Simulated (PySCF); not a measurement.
Exercise with solution: dipole moment from atomic charges

hydrogen selenide (H2Se), SMILES [SeH2]. Atoms are numbered in the order given.

```xyz
3

Se     0.0000     0.0000     0.0566
H      0.0000    -1.0493    -0.9621
H      0.0000     1.0493    -0.9621
```
Charge 0, spin multiplicity 1.

The structure is a stationary point at ωB97X-D3(BJ)/def2-TZVPD.

Charges (e) from PySCF with PBE/def2-TZVPD:

```json
[
 {"atom": "Se1", "IAO": "-0.143", "ESP fit": "-0.218"},
 {"atom": "H2", "IAO": "0.072", "ESP fit": "0.109"},
 {"atom": "H3", "IAO": "0.072", "ESP fit": "0.109"}
]
```

The dipole moment of the full density is 0.67 D.

Q: What dipole moment does each set of point charges give, and which comes closer to that of the density?

A: 
μ = Σ q r, and 1 e Å = 4.8032 D.
IAO: Σ q r = (0.000, 0.000, -0.147) e Å, |μ| = 0.70 D.
ESP fit: Σ q r = (0.000, 0.000, -0.222) e Å, |μ| = 1.07 D.
IAO comes closer in size. Point charges leave out the atoms' own dipoles (lone pairs, polarised bonds); a fit to the potential can make up for them only as far as charges on the nuclei allow, and here it overshoots the dipole. IAO's close match in this molecule doesn't show that its charges reproduce the potential better.
